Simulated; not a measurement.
Species: Rn2.25+. Configuration: [Hg] 6p(up 2.25, down 1.5) (fractional occupations, a model configuration).

Calculated with a radial shooting solver on a logarithmic mesh with Libxc functionals: scalar-relativistic Kohn-Sham, SCAN, spin-polarised, spherical densities, finite nucleus; meta-GGA in the generalised Kohn-Sham scheme; Fermi nuclear charge, rms radius 5.6915 fm.

Energy parts (Ry):
total: -47099.1529
kinetic: 53973.8092
electron-nucleus: -117995.7189
Hartree: 17763.4612
exchange-correlation: -840.7044

Orbitals (lengths in bohr, moments of r in powers of bohr; <r^-3> diverges for s and p1/2; r(90%) holds 90 % of the orbital's charge):
| orbital | occ. | eigenvalue (Ry) | <r^4> | <r^-3> | <r^2> | r(90%) |
|---|---|---|---|---|---|---|
| 1s up | 1 | -7253.421 | 2.786e-07 | - | 0.0003153 | 0.0277 |
| 1s down | 1 | -7253.420 | 2.786e-07 | - | 0.0003153 | 0.0277 |
| 2s up | 1 | -1324.653 | 0.00003933 | - | 0.004749 | 0.0985 |
| 2s down | 1 | -1324.652 | 0.00003933 | - | 0.004749 | 0.0985 |
| 2p up | 3 | -1123.553 | 0.00003378 | 35870 | 0.004118 | 0.0947 |
| 2p down | 3 | -1123.552 | 0.00003378 | 35870 | 0.004118 | 0.0947 |
| 3s up | 1 | -327.2184 | 0.001396 | - | 0.03043 | 0.239 |
| 3s down | 1 | -327.2173 | 0.001396 | - | 0.03043 | 0.239 |
| 3p up | 3 | -270.0726 | 0.001598 | 8481 | 0.03194 | 0.248 |
| 3p down | 3 | -270.0714 | 0.001598 | 8481 | 0.03194 | 0.248 |
| 3d up | 5 | -215.1001 | 0.001233 | 993.8 | 0.02655 | 0.233 |
| 3d down | 5 | -215.0987 | 0.001233 | 993.8 | 0.02655 | 0.233 |
| 4s up | 1 | -79.83826 | 0.02945 | - | 0.1433 | 0.510 |
| 4s down | 1 | -79.83680 | 0.02945 | - | 0.1433 | 0.510 |
| 4p up | 3 | -61.04810 | 0.03993 | 2142 | 0.1650 | 0.551 |
| 4p down | 3 | -61.04685 | 0.03993 | 2142 | 0.1650 | 0.551 |
| 4d up | 5 | -40.29469 | 0.05223 | 225.6 | 0.1831 | 0.591 |
| 4d down | 5 | -40.29287 | 0.05223 | 225.6 | 0.1831 | 0.591 |
| 4f up | 7 | -17.76447 | 0.07205 | 47.95 | 0.1963 | 0.639 |
| 4f down | 7 | -17.76184 | 0.07204 | 47.96 | 0.1963 | 0.639 |
| 5s up | 1 | -16.73185 | 0.6235 | - | 0.6632 | 1.09 |
| 5s down | 1 | -16.73054 | 0.6242 | - | 0.6636 | 1.09 |
| 5p up | 3 | -11.25771 | 1.054 | 442.5 | 0.8509 | 1.24 |
| 5p down | 3 | -11.25852 | 1.052 | 442.1 | 0.8508 | 1.24 |
| 5d up | 5 | -5.12876 | 2.753 | 34.74 | 1.316 | 1.58 |
| 5d down | 5 | -5.12507 | 2.703 | 34.81 | 1.309 | 1.58 |
| 6s up | 1 | -3.23347 | 19.68 | - | 3.686 | 2.60 |
| 6s down | 1 | -3.16164 | 19.00 | - | 3.617 | 2.57 |
| 6p up | 2.25 | -2.05955 | 43.92 | 60.66 | 5.471 | 3.18 |
| 6p down | 1.5 | -1.98985 | 45.72 | 60.00 | 5.562 | 3.21 |

The highest occupied level is 6p down at -27.073 eV. The spin density at the nucleus is -14.13 e/bohr^3 (1s -0.30, 2s 0.10, 3s 0.57, 4s 0.92, 5s 3.22, 6s -18.63). The electron density at the nucleus is 4.092e+06 e/bohr^3 (large components only). The density falls to 0.001 e/bohr^3 at r = 3.94 bohr.

The run behind this took 0.39 s of wall time on one thread (processor not recorded).
